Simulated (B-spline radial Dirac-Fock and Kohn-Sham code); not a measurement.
## How the settings move the core levels of Rn⁵⁺

ΔSCF core binding energies without Breit or QED terms, calculated with a radial finite-basis atomic code. Keys: rel is the Hamiltonian (dirac, or spin-free x2c and nr, where L3 and M5 stand for the whole 2p and 3d shells), method is hf or an exchange,correlation pair (spin-unpolarised, also for the hole states), nuc the nuclear model, radius_factor scales its radius, rmax is the box in bohr, h the logarithmic mesh step, order the B-spline order, points the quadrature points per cell, c_factor scales the speed of light, and damp, ndamp, maxit and tol steer the iteration. The run stops when the commutator error falls below 10·tol·max(1, Z/10), or the numerical noise floor, and the energy has settled to about 1e-8 Ha; the virial ratio is −V/T.

Base input:

```json
{"items": [{"Z": 86, "q": 5, "cfg": [[1, 0, 2], [2, 0, 2], [2, 1, 6], [3, 0, 2], [3, 1, 6], [3, 2, 10], [4, 0, 2], [4, 1, 6], [4, 2, 10], [4, 3, 14], [5, 0, 2], [5, 1, 6], [5, 2, 10], [6, 0, 2], [6, 1, 1]], "A": 222, "rrms": 5.6915, "do": "settings", "holes": ["K", "L3", "M5"],
  "settings": [{"rel": "dirac", "method": "hf", "nuc": "fermi", "radius_factor": 1.0, "rmax": 45.0, "h": 0.3, "order": 8, "points": 10, "c_factor": 1.0, "maxit": 60, "damp": 0.5, "ndamp": 3, "tol": 1e-08}]}]}
```

The ground state converged in 10 iterations, with total energy -23596.40838 Ha, virial ratio 1.84454 and highest orbital energy -58.79 eV. ΔSCF binding energies: K (1s) 99041.0 eV, L3 (2p3/2) 14724.2 eV, M5 (3d5/2) 2957.3 eV.

Changes from the base run:

```
                                 changed setting  Δ total energy (Ha)  Δ K (eV)  Δ L3 (eV)  Δ M5 (eV)  iterations
method = "wc,pbe"; radius_factor = 2.0; h = 0.18             +9.11694   -130.67     -49.26     -22.61           9
                               method = "wc,pbe"                    ?         ?          ?          ?           ?
                                        h = 0.18             -0.00013      0.00       0.00       0.00          10
                                      damp = 0.2              0.00000      0.00       0.00       0.00           9
                                       order = 9             -0.00008      0.00       0.00       0.00          10
            nuc = "gauss"; rmax = 30.0; h = 0.18             -0.08282     +0.89      -0.01       0.00          10
                             radius_factor = 2.0            +17.57496   -189.88      +1.11      +0.29          10
```

Q: What does the change method = "wc,pbe" do?

A: The total energy moves by -8.50573 Ha and the binding energies by K +60.14 eV, L3 -50.38 eV, M5 -22.90 eV; the run takes 10 iterations.
